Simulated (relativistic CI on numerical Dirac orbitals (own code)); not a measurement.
## Line list: Electric-dipole lines, Ac LXXXI

Method of calculation: Dirac-Coulomb-Breit CI, KLI orbitals optimised for each configuration, model QED, unscaled Slater integrals (own radial code, finite nucleus).

Configurations in the expansion (outside the closed core 1s2): 2s2 2p5, 2s 2p6, 2s2 2p4 3s, 2s2 2p4 3p, 2p6 3s, 2s2 2p4 3d, 2p6 3p, 2p6 3d, 2s 2p5 3s, 2s 2p5 3p, 2s 2p5 3d, 2s2 2p4 4s, 2s2 2p4 4p, 2s2 2p4 4d, 2s2 2p4 4f, 2s2 2p3 3s2. Levels of other configurations are missing.

```csv
λ vac (Å),Lower,Upper,A (s⁻¹),gf,Branching (%)
0.7314,2s2 2p5 2P°_3/2 [1],2s2 2p4 3d 2D_3/2 [55],4.01e+15,1.29e+00,97.3
0.7317,2s2 2p5 2P°_3/2 [1],2s2 2p4 3d 2F_5/2 [54],3.04e+15,1.46e+00,99.8
0.7328,2s 2p6 2S_1/2 [3],2s 2p5 3d 2P°_3/2 [139],3.63e+15,1.17e+00,95.9
0.8943,2s2 2p5 2P°_3/2 [1],2s2 2p4 3d 2D_5/2 [25],2.18e+15,1.57e+00,100.0
0.8947,2s2 2p5 2P°_1/2 [2],2s2 2p4 3d 2P_1/2 [63],6.46e+15,1.55e+00,99.7
0.8951,2s2 2p5 2P°_1/2 [2],2s2 2p4 3d 2D_3/2 [62],6.20e+15,2.98e+00,99.8
0.8957,2s 2p6 2S_1/2 [3],2s 2p5 3d 2P°_3/2 [91],4.59e+15,2.21e+00,97.0
0.8975,2s2 2p5 2P°_3/2 [1],2s2 2p4 3d 2P_3/2 [24],4.35e+15,2.10e+00,100.0
0.8976,2s2 2p5 2P°_3/2 [1],2s2 2p4 3d 2D_5/2 [23],3.74e+15,2.71e+00,100.0
0.9007,2s 2p6 2S_1/2 [3],2s 2p5 3d 2P°_1/2 [88],6.14e+15,1.49e+00,98.3
2.5739,2s2 2p4 3p 4D°_7/2 [10],2s2 2p4 4d 4F_9/2 [102],3.00e+14,2.98e+00,99.2
2.6548,2s2 2p4 3d 2D_3/2 [19],2s2 2p4 4f 2F°_5/2 [118],5.84e+14,3.70e+00,90.1
2.6553,2s2 2p4 3d 2F_7/2 [16],2s2 2p4 4f 2G°_9/2 [107],5.90e+14,6.24e+00,92.8
2.6554,2s2 2p4 3d 4D_5/2 [17],2s2 2p4 4f 2G°_7/2 [108],4.50e+14,3.80e+00,69.4
2.7503,2s2 2p4 3d 2G_9/2 [59],2s2 2p4 4f 2H°_11/2 [188],6.07e+14,8.25e+00,99.6
2.7529,2s2 2p4 3d 2F_7/2 [21],2s2 2p4 4f 2G°_9/2 [113],5.34e+14,6.07e+00,86.4
2.7534,2s2 2p4 3d 4F_9/2 [20],2s2 2p4 4f 4G°_11/2 [112],6.06e+14,8.27e+00,99.6
2.7621,2s2 2p4 3d 2D_5/2 [25],2s2 2p4 4f 2F°_7/2 [119],6.02e+14,5.50e+00,96.4
2.7814,2s2 2p4 3d 2D_5/2 [23],2s2 2p4 4f 2F°_7/2 [114],4.56e+14,4.23e+00,71.7
10.960,2s2 2p4 3s 4P_5/2 [4],2s2 2p4 3p 4D°_7/2 [10],1.02e+13,1.47e+00,86.9
```

Terms are leading LS components. Brackets give the number of a level in order of energy, since labels repeat. The list gives strong lines, with weight on those to low levels, without lines whose two gauges differ by over a factor of 2.5, among the lowest 193 of 205 levels, so that lines to higher ones, which can be the strongest, are missing. Levels whose partners in the same complex of configurations lie outside the list can be far off, and so can their lines. Rates are taken at the computed energies, electric ones in the length gauge.

At this charge energies of transitions that change n are usually good to better than 1 %, and those within a shell (Δn = 0) to a few per cent.

LS names give the leading component of a level, which can be under half, so a name can repeat, a term be missing and a line seem to break the LS rules.

Cost: the calculation behind this needed 0.39 s of wall time on one thread (processor not recorded).
